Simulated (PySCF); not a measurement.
Intended: H₃P, triplet, at a GFN2-xTB geometry (a higher spin typed on purpose: for a closed-shell molecule this is an excited state), PBE0/def2-TZVP, TDA (PySCF).

Here is a job for PySCF.
```python
from pyscf import gto, scf, dft, tdscf

mol = gto.M(
    atom='''
P    -0.078310    0.007660    0.019735
H     0.106105    1.503735    0.022361
H     1.261562   -0.123408   -0.317918
H    -0.193010   -1.495233   -0.000461
''',
    basis='def2-tzvp',
    charge=0,
    spin=2,
    verbose=3,
)

mf = dft.UKS(mol)
mf.xc = 'pbe0'
mf.max_cycle = 2
mf.kernel()
td = mf.TDA()
td.nstates = 5
td.kernel()
td.analyze()
```

Output, abridged:

```
SCF not converged.
SCF energy = -342.894091150658 after 2 cycles  <S^2> = 2.0050663  2S+1 = 3.0033757

WARN: Ground state SCF is not converged

Excitation energies (eV)
[4.10021289 4.64996906 5.3542406  6.12040657 6.25534337]

** Excitation energies and oscillator strengths **
Excited State   1:      4.10021 eV    302.38 nm  f=0.0026
Excited State   2:      4.64997 eV    266.63 nm  f=0.0041
Excited State   3:      5.35424 eV    231.56 nm  f=0.0000
Excited State   4:      6.12041 eV    202.58 nm  f=0.0130
Excited State   5:      6.25534 eV    198.21 nm  f=0.0764
```

Task: Diagnose this run.

Result: The response ran on an unconverged SCF. The run doesn't converge: `WARN: Ground state SCF is not converged`. Mend: converge the SCF first.
```diff
 mf.xc = 'pbe0'
-mf.max_cycle = 2
 mf.kernel()
```
The mended run converges to -342.89463 Eh.
